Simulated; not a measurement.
Np I, configuration [Rn] 5f4 6d1 7s2. Method: scalar-relativistic Kohn-Sham, PBE, spin-unpolarised, spherical densities, finite nucleus; Fermi nuclear charge, rms radius 5.7436 fm; computed with a radial shooting solver on a logarithmic mesh with Libxc functionals.

Local quantities along the radius. ELF = 1/(1 + alpha^2) is the electron localisation function; alpha = (tau - tau_W)/tau_unif compares the Pauli kinetic energy density with that of the uniform gas; s = |grad rho|/(2 (3 pi^2)^(1/3) rho^(4/3)) is the reduced gradient. tau is taken from the large components.

| r (bohr) | ELF | alpha | s |
|---|---|---|---|
| 0.001197 | 0.999 | 0.02280 | 0.8627 |
| 0.001648 | 0.999 | 0.02765 | 0.7624 |
| 0.002269 | 0.999 | 0.03554 | 0.6963 |
| 0.003125 | 0.998 | 0.04928 | 0.6606 |
| 0.004304 | 0.994 | 0.07539 | 0.6534 |
| 0.005927 | 0.983 | 0.1306 | 0.6739 |
| 0.008162 | 0.936 | 0.2610 | 0.7166 |
| 0.01124 | 0.746 | 0.5834 | 0.7485 |
| 0.01548 | 0.418 | 1.180 | 0.6607 |
| 0.02132 | 0.356 | 1.346 | 0.4035 |
| 0.02936 | 0.599 | 0.8178 | 0.2812 |
| 0.04043 | 0.745 | 0.5852 | 0.3687 |
| 0.05568 | 0.560 | 0.8867 | 0.4748 |
| 0.07667 | 0.354 | 1.351 | 0.3056 |
| 0.1064 | 0.638 | 0.7540 | 0.2265 |
| 0.1466 | 0.625 | 0.7746 | 0.4256 |
| 0.2019 | 0.308 | 1.500 | 0.2897 |
| 0.278 | 0.663 | 0.7131 | 0.2027 |
| 0.3828 | 0.611 | 0.7986 | 0.4852 |
| 0.5272 | 0.315 | 1.474 | 0.4148 |
| 0.726 | 0.640 | 0.7508 | 0.3656 |
| 0.9998 | 0.447 | 1.112 | 0.5609 |
| 1.377 | 0.448 | 1.109 | 0.5173 |
| 1.896 | 0.528 | 0.9450 | 0.7445 |
| 2.611 | 0.238 | 1.788 | 1.021 |
| 3.596 | 0.278 | 1.613 | 0.9879 |
| 4.952 | 0.511 | 0.9790 | 1.572 |
| 6.819 | 0.243 | 1.767 | 3.389 |
| 9.391 | 0.011 | 9.615 | 9.445 |
| 12.93 | 0.000 | 139.5 | 36.06 |

On this mesh the ELF has minima near r = 0.018, 0.077, 0.20, 0.53, 1.2, 3.1 bohr, which separate the shells, and maxima near 0.040 (0.74), 0.12 (0.71), 0.33 (0.71), 0.73 (0.64), 1.6 (0.54), 5.0 (0.51).

Self-consistent cycle (total energy in hartree, residual of the potential): 1: -28747.57430, 1e+01; 2: -28749.16818, 6e+00; 3: -28748.57460, 1e+00; 4: -28748.28734, 2e-01; 5: -28748.29188, 2e-02; 6: -28748.29879, 4e-03; 7: -28748.29896, 2e-03; 8: -28748.29898, 5e-04; 9: -28748.29898, 9e-05; 10: -28748.29898, 2e-05; 11: -28748.29898, 6e-07; 12: -28748.29898, 1e-07; 13: -28748.29898, 5e-08; 14: -28748.29898, 2e-08; 15: -28748.29898, 7e-09.

Timing: the run behind this needed 0.19 s of wall time on one thread of Arm Neoverse V2. The host was shared with other jobs, which can slow a run.
